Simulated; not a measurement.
Reactions of `BO[SiH](O)F`.

Gas-phase electronic energies from the program, PBE0-D4/def2-TZVP geometries. CBS: MP2 limit from def2 TZ/QZ plus the TZ coupled-cluster correction, frozen cores. This one scheme is used for every species. DFT in def2-TZVPP. Elements past krypton have def2 core potentials. For Te outer-core shells are correlated without core-valence functions, which leaves a few kJ/mol of doubt a bond. Each species was taken in one conformer, which may not be the lowest.

```json
{"reaction": "`BO[SiH](O)F` + `C=C(F)Cl` → `B/C=C(\\F)Cl` + `O[SiH](O)F`", "ωB97M-V (eV)": "0.95", "PBE-D4 (eV)": "0.83", "CCSD/CBS(def2) (eV)": "0.99"}
{"reaction": "`BO[SiH](O)F` + `C=C=N` → `BN=C=C` + `O[SiH](O)F`", "ωB97M-V (eV)": "0.08", "PBE-D4 (eV)": "-0.11", "CCSD/CBS(def2) (eV)": "0.09"}
{"reaction": "`BO[SiH](O)F` + `CO[SiH3]` → `CO[SiH2][SiH](O)F` + `BO`", "ωB97M-V (eV)": "1.34", "PBE-D4 (eV)": "1.03", "CCSD/CBS(def2) (eV)": "1.37"}
{"reaction": "`BO[SiH](O)F` + `C[SiH](N)Cl` → `BN[SiH](C)Cl` + `O[SiH](O)F`", "ωB97M-V (eV)": "-0.05", "PBE-D4 (eV)": "-0.09", "CCSD/CBS(def2) (eV)": "-0.03"}
{"reaction": "`BO[SiH](O)F` + `C[SiH](O)O` → `C[Si@H](O)O[Si@@H](O)F` + `BO`", "ωB97M-V (eV)": "-0.40", "PBE-D4 (eV)": "-0.40", "CCSD/CBS(def2) (eV)": "-0.36"}
{"reaction": "`BO[SiH](O)F` + H₂Te → `B[TeH]` + `O[SiH](O)F`", "ωB97M-V (eV)": "0.60", "PBE-D4 (eV)": "0.43", "CCSD/CBS(def2) (eV)": "0.55"}
{"reaction": "`BO[SiH](O)F` + CH₃SH → `CS[SiH](O)F` + `BO`", "ωB97M-V (eV)": "0.42", "PBE-D4 (eV)": "0.24", "CCSD/CBS(def2) (eV)": "0.49"}
{"reaction": "`BO[SiH](O)F` + `N[SiH]([SiH3])S` → `BN[SiH]([SiH3])S` + `O[SiH](O)F`", "ωB97M-V (eV)": "-0.16", "PBE-D4 (eV)": "-0.21", "CCSD/CBS(def2) (eV)": "-0.12"}
{"reaction": "`BO[SiH](O)F` + H–F → `O[SiH](F)F` + `BO`", "ωB97M-V (eV)": "-0.59", "PBE-D4 (eV)": "-0.59", "CCSD/CBS(def2) (eV)": "-0.54"}
{"reaction": "`BO[SiH](O)F` + `B1N[SiH2]1` → `BN1B[SiH2]1` + `O[SiH](O)F`", "ωB97M-V (eV)": "0.44", "PBE-D4 (eV)": "0.42", "CCSD/CBS(def2) (eV)": "0.43"}
```

Give the CCSD(T)/CBS values in the same order. (An estimate is asked.)

The calculation gave: 0.96, 0.07, 1.33, -0.05, -0.38, 0.50, 0.44, -0.15, -0.53, 0.43 eV.

Largest T1 diagnostic: 0.017, for `BN=C=C`.

Wall times of runs on species here (2 to 14 atoms): PBE-D4/def2-TZVPP single point (23 runs), 0.2 to 8.5 s each on 2 to 4 threads, plus one NVIDIA H100 GPU for 2 of the runs; B97M-V/def2-TZVPP single point (18 runs), 0.45 to 11 s each on 2 to 4 threads; PBE0-D4/def2-TZVP relaxation (23 runs), 0.76 s to 1.8 min each on 2 to 4 threads, plus one NVIDIA H100 GPU for 3 of the runs; PBE0-D4/def2-TZVP vibrational analysis (18 runs), 1.2 s to 2.2 min each on 2 to 4 threads, plus one NVIDIA H100 GPU for one of the runs. They ran on various AMD EPYC, Arm Neoverse and Intel Xeon processors (where recorded). Some hosts and some GPUs were shared, so the times are rough. The program was a development build.
